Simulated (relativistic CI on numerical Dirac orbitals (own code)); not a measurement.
# Forbidden transitions in Sg54+

These numbers are calculated, not measured: Dirac-Coulomb-Breit CI, orbitals from a KLI potential per configuration, model QED, unscaled Slater integrals (own radial code, finite nucleus).

CI space (outside the closed core [Ar] 3d10 4p6 4d10): 4s2 4f6, 4s2 4f5 5s, 4s2 4f5 5p, 4s 4f7, 4s2 4f5 6s. Levels of other configurations are missing.

| λ vac (Å) | Lower | Upper | Type | A (s⁻¹) | gf | Branching (%) |
| --- | --- | --- | --- | --- | --- | --- |
| 357.58 | 4s2 4f6 5D_2 [4] | 4s2 4f6 5G_2 [22] | M1 | 1.76e+05 | 1.69e-05 | 41.2 |
| 372.29 | 4s2 4f6 3H_5 [7] | 4s2 4f6 3H_4 [32] | M1 | 2.16e+05 | 4.05e-05 | 76.7 |
| 383.95 | 4s2 4f6 3F_3 [5] | 4s2 4f6 3G_4 [25] | M1 | 7.37e+04 | 1.47e-05 | 91.3 |
| 393.67 | 4s2 4f6 3H_5 [7] | 4s2 4f6 5I_6 [31] | M1 | 1.09e+05 | 3.29e-05 | 97.7 |
| 394.15 | 4s2 4f6 3H_6 [3] | 4s2 4f6 3I_5 [17] | M1 | 2.08e+05 | 5.33e-05 | 74.7 |
| 400.67 | 4s2 4f6 3F_3 [5] | 4s2 4f6 5G_2 [22] | M1 | 2.43e+05 | 2.92e-05 | 56.8 |
| 401.70 | 4s2 4f6 5D_1 [2] | 4s2 4f6 5D_2 [9] | M1 | 5.57e+05 | 6.74e-05 | 91.9 |
| 405.11 | 4s2 4f6 3G_4 [6] | 4s2 4f6 5G_3 [27] | M1 | 3.00e+05 | 5.16e-05 | 79.3 |
| 408.08 | 4s2 4f6 3H_5 [7] | 4s2 4f6 3I_6 [28] | M1 | 9.66e+04 | 3.14e-05 | 94.4 |
| 408.92 | 4s2 4f6 3G_4 [6] | 4s2 4f6 3H_5 [26] | M1 | 1.50e+05 | 4.12e-05 | 97.6 |
| 421.91 | 4s2 4f6 5D_1 [2] | 4s2 4f6 7F_0 [8] | M1 | 8.67e+05 | 2.31e-05 | 100.0 |
| 435.50 | 4s2 4f6 3H_6 [3] | 4s2 4f6 3K_7 [12] | M1 | 2.26e+05 | 9.66e-05 | 99.9 |
| 439.07 | 4s2 4f6 5D_2 [4] | 4s2 4f6 7F_1 [13] | M1 | 3.81e+05 | 3.30e-05 | 97.1 |
| 479.62 | 4s2 4f6 3P_0 [1] | 4s2 4f6 5D_1 [2] | M1 | 3.34e+05 | 3.45e-05 | 100.0 |
| 483.09 | 4s2 4f6 5D_2 [4] | 4s2 4f6 7F_3 [11] | M1 | 2.05e+05 | 5.03e-05 | 66.7 |
| 497.84 | 4s2 4f6 3H_6 [3] | 4s2 4f6 5G_6 [10] | M1 | 3.03e+05 | 1.46e-04 | 96.5 |
| 499.90 | 4s2 4f6 3F_3 [5] | 4s2 4f6 7F_4 [14] | M1 | 1.04e+05 | 3.49e-05 | 42.0 |
| 553.98 | 4s2 4f6 3H_5 [7] | 4s2 4f6 7F_5 [15] | M1 | 1.57e+05 | 7.97e-05 | 66.3 |
| 562.47 | 4s2 4f6 3G_4 [6] | 4s2 4f6 7F_4 [14] | M1 | 1.25e+05 | 5.34e-05 | 50.7 |
| 565.22 | 4s2 4f6 3F_3 [5] | 4s2 4f6 7F_3 [11] | M1 | 9.31e+04 | 3.12e-05 | 30.2 |

Terms are leading LS components. Brackets give the number of a level in order of energy, since labels repeat. The list gives strong lines, with weight on those to low levels, among the lowest 200 of 2909 levels, so that lines to higher ones, which can be the strongest, are missing. Levels whose partners in the same complex of configurations lie outside the list can be far off, and so can their lines. Rates are taken at the computed energies, electric ones in the length gauge.

At this charge energies of transitions that change n are usually good to better than 1 %, and those within a shell (Δn = 0) to a few per cent.

LS names give the leading component of a level, which can be under half, so a name can repeat, a term be missing and a line seem to break the LS rules.

The run behind this took 1.8 s (wall time) on one thread (processor not recorded).
